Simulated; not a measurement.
Values are calculated unless marked as measured or tabulated.
Ho+, 66 electrons, occupied as [Xe] 4f11 5d1 (not the ground configuration).

Code: a radial shooting solver on a logarithmic mesh with Libxc functionals. Model: scalar-relativistic Kohn-Sham, PBE, spin-polarised, spherical densities, finite nucleus; open shells are filled with parallel spins first (spin-orbit coupling, left out, can overturn this in heavy ions); Fermi nuclear charge, rms radius 5.2022 fm.

Energy parts (hartree):
part                       energy
total                 -12614.9147
kinetic                13640.1982
electron-nucleus      -30901.2882
Hartree                 4916.4201
exchange-correlation    -270.2447

Orbitals (lengths in bohr, moments of r in powers of bohr):
| orbital | occ. | eigenvalue (hartree) | <r> | <r^4> | <1/r> |
|---|---|---|---|---|---|
| 1s up | 1 | -2039.308 | 0.02074 | 9.255e-07 | 76.04 |
| 1s down | 1 | -2039.308 | 0.02074 | 9.255e-07 | 76.04 |
| 2s up | 1 | -341.2645 | 0.08810 | 0.0001447 | 17.69 |
| 2s down | 1 | -341.2628 | 0.08810 | 0.0001447 | 17.69 |
| 2p up | 3 | -302.3833 | 0.07806 | 0.0001095 | 16.38 |
| 2p down | 3 | -302.3821 | 0.07806 | 0.0001095 | 16.38 |
| 3s up | 1 | -76.37628 | 0.2299 | 0.005499 | 6.515 |
| 3s down | 1 | -76.33169 | 0.2298 | 0.005491 | 6.518 |
| 3p up | 3 | -64.49103 | 0.2289 | 0.005797 | 6.097 |
| 3p down | 3 | -64.44652 | 0.2288 | 0.005786 | 6.099 |
| 3d up | 5 | -49.39800 | 0.2079 | 0.004568 | 5.781 |
| 3d down | 5 | -49.36377 | 0.2078 | 0.004556 | 5.783 |
| 4s up | 1 | -15.26785 | 0.5188 | 0.1343 | 2.749 |
| 4s down | 1 | -15.17105 | 0.5189 | 0.1344 | 2.749 |
| 4p up | 3 | -11.35555 | 0.5500 | 0.1774 | 2.519 |
| 4p down | 3 | -11.26006 | 0.5501 | 0.1777 | 2.518 |
| 4d up | 5 | -6.06867 | 0.5962 | 0.2784 | 2.223 |
| 4d down | 5 | -5.97449 | 0.5966 | 0.2799 | 2.221 |
| 4f up | 7 | -0.33111 | 0.8454 | 3.680 | 1.606 |
| 4f down | 4 | -0.24658 | 0.8715 | 4.892 | 1.583 |
| 5s up | 1 | -2.05229 | 1.277 | 5.081 | 1.038 |
| 5s down | 1 | -1.99664 | 1.282 | 5.176 | 1.032 |
| 5p up | 3 | -1.15176 | 1.522 | 11.19 | 0.8573 |
| 5p down | 3 | -1.10465 | 1.531 | 11.49 | 0.8515 |
| 5d up | 1 | -0.22372 | 2.931 | 230.0 | 0.4515 |
| 5d down | 0 | -0.19067 | 2.975 | 244.1 | 0.4439 |
| 6s up | 0 | -0.31284 | 3.737 | 382.5 | 0.3357 |
| 6s down | 0 | -0.28273 | 3.740 | 382.2 | 0.3347 |
| 6p up | 0 | -0.18997 | 4.970 | 1194 | 0.2500 |
| 6p down | 0 | -0.15968 | 4.993 | 1272 | 0.2503 |

The highest occupied level is 5d up at -6.088 eV. The configuration is held as typed, so some empty levels lie below it. Summed over all electrons, <r^2> = 49.32 bohr^2, which gives a Langevin (diamagnetic) susceptibility term of -39.1 x 10^-6 cm^3/mol.

The run behind this took 0.32 s on one thread of Arm Neoverse V2. The host was shared, so the time is rough.
